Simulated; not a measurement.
Reactions of CH₇AlClNSi, SMILES `[NH2][AlH][CH2][SiH2]Cl`.

Calculated with an electronic-structure code (gas phase, PBE0-D4/def2-TZVP geometries, no zero-point term in ΔE). CCSD(T)/CBS adds triple-zeta CCSD(T) − MP2 to the extrapolated MP2 energy (def2 sets, frozen cores). This one scheme is used for every species. Functionals use def2-TZVPP. One conformer a species, not always the lowest.

```csv
reaction,CCSD(T)/CBS(def2) (kJ/mol)
`[NH2][AlH][CH2][SiH2]Cl` + CH₃OH → `C[O][AlH][NH2]` + `C[SiH2]Cl`,-114
`[NH2][AlH][CH2][SiH2]Cl` + H₂O → `[NH2][AlH][OH]` + `C[SiH2]Cl`,?
`[NH2][AlH][CH2][SiH2]Cl` + `O[SiH3]` → `[SiH3]OC[SiH2]Cl` + `[NH2][AlH2]`,134
`[NH2][AlH][CH2][SiH2]Cl` + `O=CO` → `O=COC[SiH2]Cl` + `[NH2][AlH2]`,125
```

**Question.** Fill in the missing values. (Best estimate.)

**Answer.** Computed: `[NH2][AlH][CH2][SiH2]Cl` + H₂O → `[NH2][AlH][OH]` + `C[SiH2]Cl`: -116.3 kJ/mol.

Largest T1 diagnostic: 0.016, for `O=CO`.

Wall-clock times of runs on species here: PBE0-D4/def2-TZVP vibrational analysis (8 runs), 0.8 s to 4.7 min each. They ran on 2 to 4 threads of AMD EPYC (where recorded). Some shared hosts; development build.
